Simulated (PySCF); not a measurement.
[Mo(NCH)4]3+: Mo(III) (d3), charge +3. The structure is a model geometry with rigid ligands and bond lengths from ionic radii, not a minimum; coordination tetrahedral, point group Td, metal–donor distances 1.99 Å.

The d shell alone is too small an active space for [Mo(NCH)4]3+ (an active orbital has only 0.69 squared overlap with the free ion's shell): its levels, fitted parameters, g values and moments show what this model gives and aren't sound predictions.

```
13

Mo    0.0000    0.0000    0.0000
N     1.1489    1.1489    1.1489
C     1.8129    1.8129    1.8129
H     2.4364    2.4364    2.4364
N    -1.1489   -1.1489    1.1489
C    -1.8129   -1.8129    1.8129
H    -2.4364   -2.4364    2.4364
N    -1.1489    1.1489   -1.1489
C    -1.8129    1.8129   -1.8129
H    -2.4364    2.4364   -2.4364
N     1.1489   -1.1489   -1.1489
C     1.8129   -1.8129   -1.8129
H     2.4364   -2.4364   -2.4364
```

Method (PySCF 2.14, density fitting): CASSCF(3,5) with orbitals averaged over all microstates of the shell, strongly contracted NEVPT2 on the averaged canonical orbitals; basis x2c-TZVPall on the metal, x2c-SVPall elsewhere; spin-free X2C; gas phase; spin-orbit coupling by state interaction with the mean-field operator over all roots.

Which term lies lowest, and with what spin?

2E (S = 1/2, orbital degeneracy 2), with 3.0 electrons in the lower (e-type) set and 0.1 in the upper (t2-type) set, by NEVPT2.

Where do the spin-allowed transitions within the shell lie?

By NEVPT2, the lowest six: 2T1 at 12785 cm⁻¹ (782 nm); 2T2 at 14239 cm⁻¹ (702 nm); 2T1 at 16485 cm⁻¹ (607 nm); 2T2 at 24188 cm⁻¹ (413 nm); 2A1 at 24948 cm⁻¹ (401 nm); 2E at 27641 cm⁻¹ (362 nm). The strongest, at 16485 cm⁻¹, has f = 1.2e-02.

Which is the lowest state of another spin?

4T1 at 4015 cm⁻¹ by NEVPT2; CASSCF alone puts it at 1764 cm⁻¹ above the same ground state.

Give the fitted ligand-field and repulsion parameters.

At CASSCF level (the NEVPT2 levels don't fit a ligand-field model well): orbital energies 0, 0, 14058, 14058, 14058 cm⁻¹; 10Dq = 14058 cm⁻¹; B = 547 cm⁻¹; C = 2623 cm⁻¹; B over its free-ion value at the same level 0.671; the fit misses the states by 740 cm⁻¹ rms, so splittings below that are unsure; ζ = 567 cm⁻¹ (free ion 788).

What are the magnetic parameters?

The ground state is orbitally degenerate (an E term, whose orbital moment is quenched to first order), so no simple spin Hamiltonian is given. The lowest spin-orbit level is 4-fold; the next lies at 3972.2 cm⁻¹. μeff is 1.77 μB at 300 K and 1.67 μB at 10 K; the spin-only value is 1.73 μB.

The geometry is a model, and the complex may not exist in this form. The ground state is orbitally degenerate in this regular structure, which would distort (Jahn–Teller), so its moment is that of the undistorted model. NEVPT2 on the d shell alone tends to put d–d bands too high for such charged or covalently bound ions.

The job took 28 s on one thread of Arm Neoverse V1 (shared host), with 195 basis functions and a peak of 0.55 GiB, launched as `OMP_NUM_THREADS=1 python lf_run.py task.json out`.
